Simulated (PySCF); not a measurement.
Isomers of C3H14N2Si3, mass 162.046 u with the commonest isotopes. Level of theory: PBE0/pcSseg-1 in PySCF (dipole) on a GFN2-xTB geometry, gas phase. One conformer each, none proved a minimum here; rigid rotors.

Problem. Order these by rotational constant C, smallest first.
A. `[CH2:1]=[CH:2][Si@@H:3]([SiH2:4][NH2:5])[N:6]([CH3:7])[SiH3:8]` with C1–C2–Si3–Si4 15°, C2–Si3–Si4–N5 -79°, Si3–Si4–N5–H 67° and -69°, C2–Si3–N6–C7 78°
B. `[CH2:1]=[N:2][SiH2:3][N:4]([SiH3:5])[SiH2:6][CH2:7][CH3:8]` with C1–N2–Si3–N4 109°, N2–Si3–N4–Si5 106°, Si3–N4–Si6–C7 -169°, N4–Si6–C7–C8 180°
C. `[CH2:1]=[CH:2][Si@@H:3]([NH2:4])[CH2:5][SiH2:6][NH:7][SiH3:8]` with C1–C2–Si3–N4 80°, C2–Si3–N4–H -59° and 78°, C2–Si3–C5–Si6 64°, Si3–C5–Si6–N7 -177°, C5–Si6–N7–Si8 178°

Solution. C (370.9 MHz), B (550.5 MHz), A (618.8 MHz).

Problem. Order these by out-of-plane moment Σ m c² = (Ia + Ib − Ic)/2, largest first.
A. `[CH2:1]=[CH:2][Si@@H:3]([SiH2:4][NH2:5])[N:6]([CH3:7])[SiH3:8]` with C1–C2–Si3–Si4 15°, C2–Si3–Si4–N5 -79°, Si3–Si4–N5–H 67° and -69°, C2–Si3–N6–C7 78°
B. `[CH2:1]=[CH:2][Si@@H:3]([NH2:4])[CH2:5][SiH2:6][NH:7][SiH3:8]` with C1–C2–Si3–N4 80°, C2–Si3–N4–H -59° and 78°, C2–Si3–C5–Si6 64°, Si3–C5–Si6–N7 -177°, C5–Si6–N7–Si8 178°
C. `[CH2:1]=[N:2][SiH2:3][N:4]([SiH3:5])[SiH2:6][CH2:7][CH3:8]` with C1–N2–Si3–N4 109°, N2–Si3–N4–Si5 106°, Si3–N4–Si6–C7 -169°, N4–Si6–C7–C8 180°
D. `[CH2:1]=[N:2][SiH2:3][N:4]([CH3:5])[SiH2:6][CH2:7][SiH3:8]` with C1–N2–Si3–N4 136°, N2–Si3–N4–C5 -24°, Si3–N4–Si6–C7 103°, N4–Si6–C7–Si8 -52°

Solution. A (103.57 u·Å²), D (83.52 u·Å²), C (44.66 u·Å²), B (27.25 u·Å²).

Problem. Order these by dipole moment, smallest first.
A. `[CH2:1]=[CH:2][Si@@H:3]([NH2:4])[CH2:5][SiH2:6][NH:7][SiH3:8]` with C1–C2–Si3–N4 80°, C2–Si3–N4–H -59° and 78°, C2–Si3–C5–Si6 64°, Si3–C5–Si6–N7 -177°, C5–Si6–N7–Si8 178°
B. `[CH2:1]=[N:2][SiH2:3][N:4]([CH3:5])[SiH2:6][CH2:7][SiH3:8]` with C1–N2–Si3–N4 136°, N2–Si3–N4–C5 -24°, Si3–N4–Si6–C7 103°, N4–Si6–C7–Si8 -52°
C. `[CH2:1]=[N:2][SiH2:3][N:4]([SiH3:5])[SiH2:6][CH2:7][CH3:8]` with C1–N2–Si3–N4 109°, N2–Si3–N4–Si5 106°, Si3–N4–Si6–C7 -169°, N4–Si6–C7–C8 180°
D. `[CH2:1]=[CH:2][Si@@H:3]([SiH2:4][NH2:5])[N:6]([CH3:7])[SiH3:8]` with C1–C2–Si3–Si4 15°, C2–Si3–Si4–N5 -79°, Si3–Si4–N5–H 67° and -69°, C2–Si3–N6–C7 78°

Solution. C (1.28 D), B (1.43 D), D (1.58 D), A (2.09 D).

```csv
SMILES,point group,Ia (u·Å²),Ib (u·Å²),Ic (u·Å²),κ,μa (D),μb (D),μc (D)
C=N[SiH2]N([SiH3])[SiH2]CC,C1,329.62,677.73,918.02,-0.60,0.41,1.15,0.38
C=C[Si@@H](N)C[SiH2]N[SiH3],C1,195.02,1221.94,1362.45,-0.96,1.19,0.89,1.47
C=N[SiH2]N(C)[SiH2]C[SiH3],C1,273.63,797.55,904.15,-0.88,0.28,1.07,0.91
C=C[Si@@H]([SiH2]N)N(C)[SiH3],C1,354.11,669.79,816.77,-0.66,0.08,1.31,0.89
```

Time and hardware: 4 timed runs behind this (PBE0/pcSseg-1 NMR shielding; inputs of 22 atoms) took 55 s to 1.9 min of wall time each, on one thread of Arm Neoverse N1 or Arm Neoverse V1. The hosts were shared, so the times are rough.
